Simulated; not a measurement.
Species: Sg. Configuration: [Hg] 5f14 6p4 6d4 7s2 6f2 (not the ground configuration). All-electron calculation, scalar-relativistic Kohn-Sham, SCAN, spin-unpolarised, spherical densities, finite nucleus; meta-GGA in the generalised Kohn-Sham scheme; Fermi nuclear charge, rms radius 5.97 fm (estimated from 0.836 A^(1/3) + 0.57 fm). Program: a radial shooting solver on a logarithmic mesh with Libxc functionals.

Unscreened Slater integrals over Kohn-Sham orbitals (eV).

integral       value
F0(6f,6f)     2.2893
F2(6f,6f)     1.1659
F4(6f,6f)    0.75126
F6(6f,6f)    0.54676
F0(6f,7s)     3.0195
G3(6f,7s)    0.12598
F0(6f,6d)     3.0314
F2(6f,6d)    0.29519
F4(6f,6d)   0.089402
G1(6f,6d)   0.095409
G3(6f,6d)   0.056823
G5(6f,6d)   0.039641
F0(6f,5f)     3.0434
F2(6f,5f)   0.072665
F4(6f,5f)   0.011997
F6(6f,5f)  0.0058683
G0(6f,5f)  0.0061240
G2(6f,5f)  0.0066596
G4(6f,5f)  0.0051762
G6(6f,5f)  0.0040614
F0(7s,7s)     9.5981
F0(7s,6d)     10.700
G2(7s,6d)     3.7450
F0(7s,5f)     12.210
G3(7s,5f)    0.65285
F0(6d,6d)     12.820
F2(6d,6d)     6.8584
F4(6d,6d)     4.5950
F0(6d,5f)     15.946
F2(6d,5f)     4.8886
F4(6d,5f)     2.4826
G1(6d,5f)     1.9779
G3(6d,5f)     1.6775
G5(6d,5f)     1.3239
F0(5f,5f)     28.926
F2(5f,5f)     14.599
F4(5f,5f)     9.6537
F6(5f,5f)     7.1394

Derived for the open shells (J is the average intra-shell exchange parameter used in DFT+U). 6d: Racah B = F2/49 - 5 F4/441 = 0.08787 eV, C = 35 F4/441 = 0.3647 eV, C/B = 4.15, F4/F2 = 0.670, J = (F2 + F4)/14 = 0.8181 eV. 6f: F4/F2 = 0.644, F6/F2 = 0.469, J = (286 F2 + 195 F4 + 250 F6)/6435 = 0.09582 eV.

Run time: the run behind this needed 0.23 s of wall time on one thread (processor not recorded).
